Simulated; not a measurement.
Results of a calculation; reference values are marked as such.
Species: Cf40+. Configuration: [Kr] 4d10 4f12.

Level of theory: Dirac Kohn-Sham, PBE, spin-unpolarised, spherical densities, point nucleus; open shells are shared between the two j in proportion to 2j + 1 (a radial shooting solver on a logarithmic mesh with Libxc functionals).

Energy parts (Ry):
part                        energy
total                  -64484.2159
kinetic                 82738.2042
electron-nucleus      -163378.0034
Hartree                 17117.5386
exchange-correlation     -961.9553

Orbitals (lengths in bohr, moments of r in powers of bohr; <r^-3> diverges for s and p1/2):
orbital     occ.  eigenvalue (Ry)      <r>  <r^-3>
1s1/2          2        -10065.09  0.01237       -
2s1/2          2        -2012.941  0.05104       -
2p1/2          2        -1947.869  0.04097       -
2p3/2          4        -1559.864  0.05206   44620
3s1/2          2        -595.4914   0.1331       -
3p1/2          2        -566.1987   0.1246       -
3p3/2          4        -474.7758   0.1442   11460
3d3/2          4        -430.1743   0.1238    2055
3d5/2          6        -412.3127   0.1295    1520
4s1/2          2        -229.2349   0.2833       -
4p1/2          2        -215.8081   0.2800       -
4p3/2          4        -189.9910   0.3149    3320
4d3/2          4        -169.2135   0.3064   575.5
4d5/2          6        -164.4344   0.3160   415.7
4f5/2    5.14286        -137.4957   0.2934   110.3
4f7/2    6.85714        -136.1134   0.2978   102.7

The highest occupied level is 4f7/2 at -1851.9 eV. Summed over all electrons, <r^2> = 3.520 bohr^2, which gives a Langevin (diamagnetic) susceptibility term of -2.79 x 10^-6 cm^3/mol. The density falls to 0.001 e/bohr^3 at r = 0.97 bohr.

Cost: the run behind this took 0.12 s on one thread (processor not recorded).
